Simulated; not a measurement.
Species: Ag16+. Configuration: [Ar] 3d10 4s2 4p1. Calculated with a radial shooting solver on a logarithmic mesh with Libxc functionals: Dirac Kohn-Sham, exchange-only B88, spin-unpolarised, spherical densities, finite nucleus; open shells are shared between the two j in proportion to 2j + 1; Fermi nuclear charge, rms radius 4.5454 fm.

Unscreened Slater integrals over Kohn-Sham orbitals (hartree). Large and small components are both included. Empty in this configuration: 4d3/2.

integral           value
F0(4p3/2,4p3/2)   1.0687
F2(4p3/2,4p3/2)  0.56446
F0(4p3/2,4p1/2)   1.0792
G2(4p3/2,4p1/2)  0.56835
F0(4p3/2,4s1/2)   1.0918
G1(4p3/2,4s1/2)  0.74430
F0(4p3/2,3d5/2)   1.3613
F2(4p3/2,3d5/2)  0.36953
G1(4p3/2,3d5/2)  0.12279
G3(4p3/2,3d5/2)  0.12163
F0(4p3/2,4d3/2)   1.0449
F2(4p3/2,4d3/2)  0.54223
G1(4p3/2,4d3/2)  0.68495
G3(4p3/2,4d3/2)  0.43519
F0(4p1/2,4p1/2)   1.0902
F0(4p1/2,4s1/2)   1.1032
G1(4p1/2,4s1/2)  0.75395
F0(4p1/2,3d5/2)   1.3842
G3(4p1/2,3d5/2)  0.12553
F0(4p1/2,4d3/2)   1.0547
G1(4p1/2,4d3/2)  0.69206
F0(4s1/2,4s1/2)   1.1171
F0(4s1/2,3d5/2)   1.4067
G2(4s1/2,3d5/2)  0.12999
F0(4s1/2,4d3/2)   1.0664
G2(4s1/2,4d3/2)  0.53721
F0(3d5/2,3d5/2)   2.6692
F2(3d5/2,3d5/2)   1.3355
F4(3d5/2,3d5/2)  0.85321
F0(3d5/2,4d3/2)   1.3288
F2(3d5/2,4d3/2)  0.35551
G2(3d5/2,4d3/2)  0.14439
G4(3d5/2,4d3/2)  0.11178
F0(4d3/2,4d3/2)   1.0242
F2(4d3/2,4d3/2)  0.52753

Cost: the calculation behind this needed 0.09 s on one thread (processor not recorded).
